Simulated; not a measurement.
**Four-centre ligand exchange**

Start structure (CH$_{9}$AsOSi, singlet), relaxed at PBE0-D4/def2-TZVP:

```
13
angstrom
Si -0.5481 -0.4907 1.2981
O 1.0673 -0.4455 0.9376
H -1.0795 -1.6322 0.5143
H -0.7359 -0.7623 2.7532
C -1.4253 1.0882 0.8493
H 1.4255 -1.6831 -1.9455
As 0.9277 -0.3045 -2.3406
H 1.6207 0.1391 1.4560
H -1.3120 1.2999 -0.2164
H -2.4930 1.0034 1.0716
H -1.0344 1.9385 1.4144
H 1.3317 -0.5000 -3.7976
H 2.2552 0.3491 -1.9944
```

The step: CH₆OSi ([CH3][SiH2][OH]) + AsH₃ → CH₇AsSi ([CH3][SiH2][AsH2]) + H₂O; bonds formed: Si1–As7, O2–H6; bonds broken: Si1–O2, H6–As7. Computed with an electronic-structure code (basis: def2-TZVPP and def2-QZVPP); correlated methods freeze the cores. Filled d shells of the heavier atoms are correlated. The def2 sets are not built for correlating such inner shells, so the correlated values are less sure here. Extrapolation: Hartree–Fock as exp(−7.88 √X), correlation as X^−2.97. Energies below are by CCSD(T) at an estimated basis limit (MP2 extrapolated from triple and quadruple zeta, plus CCSD(T) − MP2 in triple zeta).

(1) What are the electronic barrier and the energy of the step, from the start structure to the end structure? (To be estimated.)

The T1 diagnostic stays at or below 0.012.

Answers

(1) The calculation gives: Barrier 48.20 kcal/mol; step energy 13.59 kcal/mol (uphill); reverse barrier, their difference, 34.61 kcal/mol. Barrier and step energy count from the start structure, the reverse barrier from the end structure.

The saddle point: One imaginary mode of 375i cm⁻¹.
| pair | start (Å) | saddle (Å) | end (Å) |
| --- | --- | --- | --- |
| Si1–As7 | 3.93 | 2.86 | 2.37 |
| O2–H6 | 3.16 | 1.05 | 0.96 |
| Si1–O2 | 1.66 | 1.83 | 3.53 |
| H6–As7 | 1.52 | 2.13 | 4.19 |

Zero-point energy (harmonic, PBE0-D4): ZPE is 56.79 kcal/mol at the start and 57.06 kcal/mol at the saddle, so the barrier goes from 48.20 to 48.48 kcal/mol.

Labels in which every atom is bracketed show which atoms are joined, not bond orders.

For scale, one of the runs: CCSD(T)/def2-TZVPP, 278 basis functions, launched by `dft run in.yaml --threads 8 --pin off --events-out ev --progress --plain --max-ram 19148MiB`. The run took 3.1 min on 8 CPU threads of an Arm Neoverse V2 (shared host), with 7.8 GiB of host memory at its peak.
